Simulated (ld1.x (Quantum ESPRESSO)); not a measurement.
## berkelium PAW: all-electron and pseudo phase curves

berkelium, PAW, made with ld1.x (Quantum ESPRESSO) 7.5 (PBE, scalar-relativistic). Core [Xe] 4f14 5d10, reference 5f9 6s2 6p6 6d0 7s2 7p0. Waves: 6s (bound): rcut 1.70, rcutus 2.05 bohr; 7s (bound): rcut 1.70, rcutus 2.05 bohr; 6p (bound): rcut 2.80, rcutus 3.55 bohr; 7p (bound, empty): rcut 2.80, rcutus 3.55 bohr; 6d (bound, empty): rcut 3.65, rcutus 4.35 bohr; 6d channel at 0.55 Ry: rcut 3.65, rcutus 4.35 bohr; 5f (bound): rcut 0.95, rcutus 1.20 bohr; 5f channel at 0.5 Ry: rcut 0.95, rcutus 1.20 bohr. Local part: all-electron potential smoothed inside 3.15 bohr (lloc = -1). Core correction: a·sin(br)/r model core, default radius (ld1.x builds one for every PAW set, though the input has nlcc=.false.). Augmentation charge: BESSEL, radius 1.00 bohr.

The phase is arctan(r·u′/u) with u = r·R(r), unwrapped; energies in Ry, scanned from -6 to 5 Ry. A pole is an energy at which the radial function vanishes at the test radius. The pseudo phase is shifted by a multiple of π to meet the all-electron one at the reference energy, and phase errors are pseudo minus all-electron; the curves can meet again beyond the range given. Levels narrower than the energy grid can be missing from the lists of poles.

```json
{"channel": "s", "radius (bohr)": "4.68", "reference energy (Ry)": "-0.29", "poles, all-electron": "-4.01, 0.06, 2.59", "poles, pseudo": "-4.01, 0.06, 2.57", "unbroken range about the reference energy with phases within 0.05 rad": "below 3.9", "phase error 1 Ry above the reference energy (rad)": "-0.001"}
{"channel": "p", "radius (bohr)": "4.68", "reference energy (Ry)": "-0.07", "poles, all-electron": "-1.75, 0.77, 3.63", "poles, pseudo": "-1.75, 0.59, 2.43", "unbroken range about the reference energy with phases within 0.05 rad": "below 0.5", "phase error 1 Ry above the reference energy (rad)": "-0.234"}
{"channel": "d", "radius (bohr)": "4.68", "reference energy (Ry)": "-0.07", "poles, all-electron": "0.12, 1.99", "poles, pseudo": "0.11, 1.01", "unbroken range about the reference energy with phases within 0.05 rad": "-5.8 to 0.7", "phase error 1 Ry above the reference energy (rad)": "-0.930"}
{"channel": "f", "radius (bohr)": "4.68", "reference energy (Ry)": "-0.26", "poles, all-electron": "-0.26, 1.49, 3.91", "poles, pseudo": "-0.26, 1.49, 3.98", "unbroken range about the reference energy with phases within 0.05 rad": "below 2.4", "phase error 1 Ry above the reference energy (rad)": "+0.000"}
```

The ghost test of this file was not conclusive. Its overlap operator is not positive definite in a basis up to 400 Ry (lowest eigenvalue p -0.02, d -0.35), so the file is unfit for use: the generalised eigenproblem breaks down once the basis is large enough, and its test numbers describe a broken file.

Phases in the f channel:

```
E (Ry)  all-electron  pseudo
 -6.00         1.486   1.486
 -5.74         1.484   1.484
 -5.48         1.482   1.482
 -5.22         1.480   1.480
 -4.96         1.477   1.477
 -4.70         1.475   1.475
 -4.44         1.472   1.472
 -4.18         1.470   1.470
 -3.92         1.466   1.466
 -3.66         1.463   1.463
 -3.40         1.459   1.459
 -3.14         1.455   1.455
 -2.88         1.451   1.451
 -2.62         1.445   1.445
 -2.36         1.440   1.440
 -2.10         1.433   1.433
 -1.84         1.424   1.424
 -1.58         1.415   1.415
 -1.32         1.403   1.403
 -1.06         1.388   1.388
 -0.80         1.367   1.367
 -0.54         1.338   1.338
 -0.28         1.158   1.159
 -0.02        -1.891  -1.891
  0.24        -2.029  -2.029
  0.50        -2.456  -2.456
  0.76        -3.874  -3.874
  1.02        -4.463  -4.463
  1.28        -4.636  -4.635
  1.54        -4.727  -4.727
  1.80        -4.803  -4.803
  2.06        -4.901  -4.899
  2.32        -5.129  -5.115
  2.58        -6.464  -6.341
  2.84        -7.511  -7.487
  3.10        -7.696  -7.685
  3.36        -7.771  -7.764
  3.62        -7.816  -7.810
  3.88        -7.850  -7.843
  4.14        -7.880  -7.872
  4.40        -7.911  -7.899
  4.66        -7.949  -7.931
  4.92        -8.008  -7.974
```

Cost: the calculation behind this took 4.2 s of wall time on one thread (processor not recorded).
